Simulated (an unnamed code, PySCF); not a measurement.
C2H8FNSi2, SMILES F[C@H]([SiH3])/N=C\[SiH3]. Atoms are numbered in the order given.

```xyz
14

F      0.0790     0.2259    -1.3210
C      0.8333     0.7217    -0.2232
Si     2.3026    -0.4936     0.0475
N      0.1132     0.8477     0.9732
C     -1.0808     0.4265     1.1389
Si    -2.2731    -0.4330    -0.0931
H      1.1991     1.7194    -0.5265
H      3.2210     0.0529     1.0821
H      1.7251    -1.7926     0.4847
H      3.0262    -0.6542    -1.2435
H     -1.4836     0.5802     2.1560
H     -3.4976    -0.7421     0.7055
H     -2.6625     0.4623    -1.2155
H     -1.7104    -1.7133    -0.6011
```
Charge 0, spin multiplicity 1.

The structure is a stationary point at B3LYP-D3(BJ)/def2-SVP. The structure was generated by enumeration; whether it is a known compound was not checked. The values are those of a single conformer.

Two levels are set side by side: PBE-D3(BJ)/def2-SVP (unnamed code) and B3LYP-D3(BJ)/def2-SVP (unnamed code). Each level has its own optimised geometry; the coordinates shown are those of the second. Frequencies come from the Hessian of PySCF at each geometry. Differences are taken from unrounded values.

```json
[
 {"quantity": "mean bond length (Å)", "B3LYP-D3(BJ)": "1.468"},
 {"quantity": "bond F1–C2 (Å)", "B3LYP-D3(BJ)": "1.421"},
 {"quantity": "bond C2–Si3 (Å)", "B3LYP-D3(BJ)": "1.926"},
 {"quantity": "bond C2–N4 (Å)", "B3LYP-D3(BJ)": "1.402"},
 {"quantity": "bond N4–C5 (Å)", "B3LYP-D3(BJ)": "1.277"},
 {"quantity": "bond C5–Si6 (Å)", "B3LYP-D3(BJ)": "1.918"},
 {"quantity": "bond C2–H7 (Å)", "B3LYP-D3(BJ)": "1.105"},
 {"quantity": "bond Si3–H8 (Å)", "B3LYP-D3(BJ)": "1.487"},
 {"quantity": "bond Si3–H9 (Å)", "B3LYP-D3(BJ)": "1.487"},
 {"quantity": "bond Si3–H10 (Å)", "B3LYP-D3(BJ)": "1.489"},
 {"quantity": "bond C5–H11 (Å)", "B3LYP-D3(BJ)": "1.105"},
 {"quantity": "bond Si6–H12 (Å)", "B3LYP-D3(BJ)": "1.494"},
 {"quantity": "bond Si6–H13 (Å)", "B3LYP-D3(BJ)": "1.488"},
 {"quantity": "bond Si6–H14 (Å)", "B3LYP-D3(BJ)": "1.488"},
 {"quantity": "highest harmonic wavenumber (cm⁻¹)", "B3LYP-D3(BJ)": "3053"},
 {"quantity": "mean harmonic wavenumber (cm⁻¹)", "B3LYP-D3(BJ)": "1113"},
 {"quantity": "zero-point energy (kcal/mol)", "B3LYP-D3(BJ)": "57.28"}
]
```

Q: What does PBE-D3(BJ) give, and how far is it from B3LYP-D3(BJ)? (Estimate from the structure and the level; the computed values follow.)

A: 
| quantity | PBE-D3(BJ) | PBE-D3(BJ) minus B3LYP-D3(BJ) |
|---|---|---|
| mean bond length (Å) | 1.478 | 0.010 |
| bond F1–C2 (Å) | 1.432 | 0.011 |
| bond C2–Si3 (Å) | 1.936 | 0.010 |
| bond C2–N4 (Å) | 1.399 | -0.003 |
| bond N4–C5 (Å) | 1.287 | 0.010 |
| bond C5–Si6 (Å) | 1.923 | 0.005 |
| bond C2–H7 (Å) | 1.115 | 0.010 |
| bond Si3–H8 (Å) | 1.500 | 0.013 |
| bond Si3–H9 (Å) | 1.500 | 0.013 |
| bond Si3–H10 (Å) | 1.502 | 0.013 |
| bond C5–H11 (Å) | 1.113 | 0.008 |
| bond Si6–H12 (Å) | 1.507 | 0.013 |
| bond Si6–H13 (Å) | 1.501 | 0.014 |
| bond Si6–H14 (Å) | 1.502 | 0.014 |
| highest harmonic wavenumber (cm⁻¹) | 2994 | -60 |
| mean harmonic wavenumber (cm⁻¹) | 1075 | -38 |
| zero-point energy (kcal/mol) | 55.35 | -1.94 |

Exact exchange shortens and stiffens bonds; PBE has none. Differences between two approximate levels are no errors against the true value.
